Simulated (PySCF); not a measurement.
Isomers of C3H3FN2S, mass 118.000 u with the commonest isotopes. Method used: PBE0/def2-SVPD in PySCF (dipole) on a GFN2-xTB geometry, gas phase. One conformer each, none proved a minimum here; rigid rotors.

Question: Order these by rotational constant C, largest first.
A. `[N:1]#[C:2][C@@H:3]([F:4])[C:5]([NH2:6])=[S:7]` with C2–C3–C5–N6 -95°, C3–C5–N6–H -5° and 180°
B. `[F:1][CH2:2][c:3]1[n:4][cH:5][s:6][n:7]1` with F1–C2–C3–N4 86°
C. `Cc1nsc(F)n1`

Answer: C (1383 MHz), A (1321 MHz), B (1294 MHz).

Question: Order these by radius of gyration √(Σ m r²/M), smallest first.
A. `[N:1]#[C:2][C@@H:3]([F:4])[C:5]([NH2:6])=[S:7]` with C2–C3–C5–N6 -95°, C3–C5–N6–H -5° and 180°
B. `Cc1nsc(F)n1`
C. `[F:1][CH2:2][c:3]1[n:4][cH:5][s:6][n:7]1` with F1–C2–C3–N4 86°

Answer: B (1.763 Å), C (1.856 Å), A (1.892 Å).

Question: Order these by dipole moment, smallest first.
A. `Cc1nsc(F)n1`
B. `[N:1]#[C:2][C@@H:3]([F:4])[C:5]([NH2:6])=[S:7]` with C2–C3–C5–N6 -95°, C3–C5–N6–H -5° and 180°
C. `[F:1][CH2:2][c:3]1[n:4][cH:5][s:6][n:7]1` with F1–C2–C3–N4 86°

Answer: A (0.48 D), C (2.67 D), B (4.06 D).

| SMILES | point group | Ia (u·Å²) | Ib (u·Å²) | Ic (u·Å²) | κ | μa (D) | μb (D) | μc (D) |
| --- | --- | --- | --- | --- | --- | --- | --- | --- |
| N#C[C@@H](F)C(N)=S | C1 | 168.65 | 293.35 | 382.64 | -0.52 | 0.73 | 3.97 | 0.45 |
| FCc1ncsn1 | C1 | 82.67 | 339.98 | 390.63 | -0.92 | 2.31 | 0.77 | 1.11 |
| Cc1nsc(F)n1 | Cs | 117.78 | 250.70 | 365.36 | -0.56 | 0.45 | 0.18 | 0.00 |

Timing: 3 timed runs behind this (TDDFT PBE0/def2-SVPD; inputs of 10 atoms) needed 13 to 23 s of wall time each, on one thread of various Arm Neoverse and Intel Xeon processors. The hosts were shared, so the times are rough.
